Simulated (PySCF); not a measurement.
Here is a job for PySCF.
```python
from pyscf import gto, scf, cc

mol = gto.Mole()
mol.atom = '''
    S     0.008638   -0.007341    1.192886
    C     0.002988    1.225833   -0.005095
    C    -0.003171   -1.225678   -0.020136
    C    -0.007387    0.715073   -1.261196
    C    -0.010941   -0.699498   -1.269875
    H     0.007731    2.253480    0.299008
    H    -0.003601   -2.256990    0.271334
    H    -0.012358    1.318248   -2.151350
    H    -0.018915   -1.291672   -2.167363
'''
mol.basis = 'sto-3g'
mol.charge = 0
mol.spin = 0
mol.verbose = 4
mol.build()

mf = scf.RHF(mol)
mf.kernel()

mycc = cc.CCSD(mf)
mycc.kernel()
et = mycc.ccsd_t()
print('E(CCSD(T)) = %.10f' % (mycc.e_tot + et))
```

Problem. What does this run give for the nuclear repulsion energy, SCF-reference Mulliken (on the basis functions themselves) charges in atom order, SCF-reference dipole moment, MP2 correlation energy, SCF-reference HOMO energy?

Solution. 
The nuclear repulsion energy is 203.5258 Eh, the SCF-reference Mulliken (on the basis functions themselves) charges in atom order comes out as S1 0.27, C2 -0.18, C3 -0.18, C4 -0.09, C5 -0.09, H6 0.07, H7 0.07, H8 0.06, H9 0.06 and the SCF-reference dipole moment is 0.23 D. The MP2 correlation energy comes out as -0.2701 Eh and the SCF-reference HOMO energy comes out as -7.00 eV.
